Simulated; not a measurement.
Consider the redistribution: `CO[Si](C)(O)Cl` + `O[SiH]([SiH3])S` → `C[Si](O)([SiH3])Cl` + `CO[SiH](O)S`.

Isolated molecules relaxed with PBE0-D4/def2-TZVP; ΔE leaves out vibrations. CBS: MP2 limit from def2 TZ/QZ plus the TZ coupled-cluster correction, frozen cores. DFT in def2-TZVPP. Each species was taken in one conformer, which may not be the lowest.

Problem. Is it downhill or uphill in electronic energy at CCSD(T)/CBS, and by how much? (Estimate.)

Solution. Computed: Uphill: ΔE = +8.7 kJ/mol.

Problem. What do these levels give: PBE0-D4, ωB97X-V, B2PLYP, PBE, r2SCAN, PBE0, MP2/def2-TZVPP, CCSD/def2-TZVPP, CCSD(T)/def2-TZVPP, HF/def2-QZVPP, MP2/def2-QZVPP, HF/CBS(def2)? (Estimate.)

Solution. The program gave: PBE0-D4 9.7, ωB97X-V 8.7, B2PLYP 8.3, PBE 9.0, r2SCAN 9.9, PBE0 9.4, MP2/def2-TZVPP 7.9, CCSD/def2-TZVPP 8.7, CCSD(T)/def2-TZVPP 8.7, HF/def2-QZVPP 8.2, MP2/def2-QZVPP 7.9, HF/CBS(def2) 8.2 kJ/mol.

Largest T1 diagnostic among the species: 0.012.

Wall times of runs on species here: CCSD(T)/def2-TZVPP single point (4 runs), 8.5 s to 4.4 min each. They ran on 2 to 4 threads of various AMD EPYC and Arm Neoverse processors, plus one NVIDIA H100 GPU for one of the runs. Shared hosts and GPUs; development build.
